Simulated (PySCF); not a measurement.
The same groups moved round the core (propene cyano+silyl). All species are isolated molecules in the gas phase. One relaxed conformer stands for each flexible species; it need not be the lowest. Strings in code marks are SMILES.

The dipole moment from two functionals at the same geometries (B3LYP-D3(BJ)/def2-TZVP), both in PySCF: PBE-D3(BJ)/def2-TZVP and M06-2X/def2-TZVP. 

```json
[
 {"species": "`C/C(=C/[SiH3])C#N`", "PBE-D3(BJ)/def2-TZVP (D)": "3.80"},
 {"species": "`C/C(C#N)=C\\[SiH3]`", "PBE-D3(BJ)/def2-TZVP (D)": "3.45"},
 {"species": "`C(/C#N)=C(\\[SiH3])C`", "PBE-D3(BJ)/def2-TZVP (D)": "3.70"},
 {"species": "`C/C=C(/[SiH3])C#N`", "PBE-D3(BJ)/def2-TZVP (D)": "4.13"}
]
```

Question: What does M06-2X/def2-TZVP give for each?

Answer: 
- `C/C(=C/[SiH3])C#N`: 3.86
- `C/C(C#N)=C\[SiH3]`: 3.67
- `C(/C#N)=C(\[SiH3])C`: 3.93
- `C/C=C(/[SiH3])C#N`: 4.27
Over these rows, drawn at random from the members with no instability flagged (it was tested for open shells, ions and some series alone), PBE minus M06-2X: mean -0.16 D, from -0.23 D to -0.06 D.
